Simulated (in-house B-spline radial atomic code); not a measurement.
**Pu⁵⁺: [He] 2s2 (2p1/2)2 (2p3/2)3 3s2 3p6 3d10 4s2 4p6 4d10 4f14 5s2 5p6 5d10 5f4 6s2 6p6 (with a hole in an inner shell)**

All numbers are computed (Dirac-Hartree-Fock, average of the jj configuration; Fermi nucleus of rms radius 5.8948 fm) with an all-electron radial atomic-structure program (B-spline basis), not measured.

Effective charges: Z_r = [3n² - l(l+1)]/(2<r>) from the radius, Z_e = n√(-2ε) from the energy, and Slater's rules. Values are occupation-weighted means over j. An effective charge above Z reflects the relativistic contraction of the inner shells.

```json
{"shell": "1s", "electrons": "2", "ε (eV)": "-123190", "<r> (bohr)": "0.01322", "Z_r": "113.45", "Z_e": "95.15", "Slater": "93.70"}
{"shell": "2s", "electrons": "2", "ε (eV)": "-23621", "<r> (bohr)": "0.05451", "Z_r": "110.07", "Z_e": "83.33", "Slater": "90.20"}
{"shell": "2p", "electrons": "5", "ε (eV)": "-20267", "<r> (bohr)": "0.05038", "Z_r": "99.24", "Z_e": "77.19", "Slater": "90.20"}
{"shell": "3s", "electrons": "2", "ε (eV)": "-6184.6", "<r> (bohr)": "0.1414", "Z_r": "95.46", "Z_e": "63.96", "Slater": "83.60"}
{"shell": "3p", "electrons": "6", "ε (eV)": "-5135.1", "<r> (bohr)": "0.1449", "Z_r": "86.29", "Z_e": "58.28", "Slater": "83.60"}
{"shell": "3d", "electrons": "10", "ε (eV)": "-4090.6", "<r> (bohr)": "0.1332", "Z_r": "78.80", "Z_e": "52.02", "Slater": "73.85"}
{"shell": "4s", "electrons": "2", "ε (eV)": "-1699.5", "<r> (bohr)": "0.306", "Z_r": "78.43", "Z_e": "44.71", "Slater": "67.25"}
{"shell": "4p", "electrons": "6", "ε (eV)": "-1344.4", "<r> (bohr)": "0.327", "Z_r": "70.34", "Z_e": "39.76", "Slater": "67.25"}
{"shell": "4d", "electrons": "10", "ε (eV)": "-945.49", "<r> (bohr)": "0.3398", "Z_r": "61.80", "Z_e": "33.34", "Slater": "55.85"}
{"shell": "4f", "electrons": "14", "ε (eV)": "-545.01", "<r> (bohr)": "0.333", "Z_r": "54.05", "Z_e": "25.32", "Slater": "44.45"}
{"shell": "5s", "electrons": "2", "ε (eV)": "-445.91", "<r> (bohr)": "0.6341", "Z_r": "59.14", "Z_e": "28.62", "Slater": "37.35"}
{"shell": "5p", "electrons": "6", "ε (eV)": "-329.19", "<r> (bohr)": "0.7046", "Z_r": "51.80", "Z_e": "24.59", "Slater": "37.35"}
{"shell": "5d", "electrons": "10", "ε (eV)": "-190.15", "<r> (bohr)": "0.8194", "Z_r": "42.11", "Z_e": "18.69", "Slater": "23.85"}
{"shell": "6s", "electrons": "2", "ε (eV)": "-117.61", "<r> (bohr)": "1.36", "Z_r": "39.71", "Z_e": "17.64", "Slater": "13.85"}
{"shell": "6p", "electrons": "6", "ε (eV)": "-83.439", "<r> (bohr)": "1.587", "Z_r": "33.40", "Z_e": "14.86", "Slater": "13.85"}
{"shell": "5f", "electrons": "4", "ε (eV)": "-69.308", "<r> (bohr)": "1.124", "Z_r": "28.03", "Z_e": "11.28", "Slater": "15.95"}
```

The least bound orbital is 5f7/2 at -68.71 eV, while the most diffuse is 6p3/2 (<r> = 1.646 bohr against 1.132 bohr): energy order and size order differ. The part-filled 2p shell lies below the filled 6p shell in orbital energy.

For the 1s electron the small component carries 13.4 % of the norm, the zero-frequency Breit interaction raises the level by 541.3 eV, self-energy by 382.4 eV, and vacuum polarisation lowers it by 98.35 eV.

Timing: the calculation behind this took 1.4 s (wall time) on one thread (processor not recorded).
